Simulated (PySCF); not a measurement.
Species: [Ni(CN)(CO)3]-, C4NNiO3 (charge -1 and singlet state).
SMILES: `N#[C][Ni-](<-[C-]#[O+])(<-[C-]#[O+])<-[C-]#[O+]`

The closed-shell ground state was solved at several levels (PySCF, density fitting, gas phase, non-relativistic). Geometry: PBE0-D3(BJ)/def2-SVP; no solvent, vibrations or thermal averaging. No diffuse functions stand in pcJ-1 (pcSseg-1 on Ni) and pcSseg-1 (pcSseg-2 on Ni), which bears on an anion's orbital energies.

```csv
level,basis functions,HOMO (eV),LUMO (eV),gap (eV)
CAM-B3LYP/def2-SVPD,203,-3.91,4.09,8.00
PBE/pcSseg-1 (pcSseg-2 on Ni),209,-1.33,2.55,3.88
PBE/pcJ-1 (pcSseg-1 on Ni),261,-1.29,2.57,3.86
PBE0/pcSseg-1 (pcSseg-2 on Ni),209,-2.44,3.56,6.00
```

(1) Estimate the row for B3LYP/pcSseg-1 (pcSseg-2 on Ni), a basis of 209 functions; the other rows only guide the guess.

(2) Over all these levels, which gives the widest orbital gap and which the narrowest?

(3) In the pcSseg-1 (pcSseg-2 on Ni) basis, how does the gap go with the fixed share of exact exchange?

Results:

(1) HOMO -2.21 eV, LUMO 3.32 eV, gap 5.53 eV.

(2) CAM-B3LYP/def2-SVPD (range-separated hybrid) has the widest, 8.00 eV, and PBE/pcJ-1 (pcSseg-1 on Ni) (GGA) the narrowest, 3.86 eV. Functional and basis both differ between the two, so the spread mixes both effects.

(3) PBE (0 %) 3.88 eV; B3LYP (20 %) 5.53 eV; PBE0 (25 %) 6.00 eV. Each rise in the share widens the gap here.

Wall time of the runs with 9 atoms in the input: B3LYP/pcSseg-1 Ni:pcSseg-2 NMR shielding, 38 s; PBE0/pcSseg-1 Ni:pcSseg-2 NMR shielding, 52 s; TDDFT CAM-B3LYP/def2-SVPD, 77 s; PBE/pcJ-1 Ni:pcSseg-1 indirect spin-spin coupling, 83 s; PBE/pcSseg-1 Ni:pcSseg-2 NMR shielding, 96 s. They ran on one thread of Arm Neoverse V1. This isn't a like-for-like benchmark. The hosts were shared with other jobs.
